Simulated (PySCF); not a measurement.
Radial density of Bk⁵⁸⁺ (berkelium, charge +58)

r2SCAN0, [Kr] 4d3, high-spin 4F determinant. Calculation: PySCF 2.14, in an uncontracted even-tempered set (18 s from 8.6 bohr⁻², ratio 2.5; 14 p from 11 bohr⁻², ratio 2.5; 8 d from 11 bohr⁻², ratio 2.5; 4 f from 47 bohr⁻², ratio 2.7; 3 g from 71 bohr⁻², ratio 2.7); the spin-free X2C one-electron Hamiltonian (Gaussian nucleus).

```json
{"r (bohr)": "0.0116", "4πr²ρ (e/bohr)": "133.3", "4πr²(ρα − ρβ)": "0.0083"}
{"r (bohr)": "0.0195", "4πr²ρ (e/bohr)": "131.9", "4πr²(ρα − ρβ)": "0.1029"}
{"r (bohr)": "0.0328", "4πr²ρ (e/bohr)": "187.3", "4πr²(ρα − ρβ)": "0.8491"}
{"r (bohr)": "0.0552", "4πr²ρ (e/bohr)": "159.6", "4πr²(ρα − ρβ)": "3.9066"}
{"r (bohr)": "0.0929", "4πr²ρ (e/bohr)": "165.5", "4πr²(ρα − ρβ)": "5.4435"}
{"r (bohr)": "0.156", "4πr²ρ (e/bohr)": "112.4", "4πr²(ρα − ρβ)": "0.1208"}
{"r (bohr)": "0.263", "4πr²ρ (e/bohr)": "61.89", "4πr²(ρα − ρβ)": "13.9370"}
{"r (bohr)": "0.442", "4πr²ρ (e/bohr)": "11.19", "4πr²(ρα − ρβ)": "3.0780"}
{"r (bohr)": "0.744", "4πr²ρ (e/bohr)": "0.03722", "4πr²(ρα − ρβ)": "0.0153"}
```

Densities and radii are taken from the X2C orbitals without a picture-change correction, which distorts them close to the nucleus.

Spin-orbit coupling is strong in this species (close to jj coupling), so the high-spin LS determinant is a model state, not a physical level.
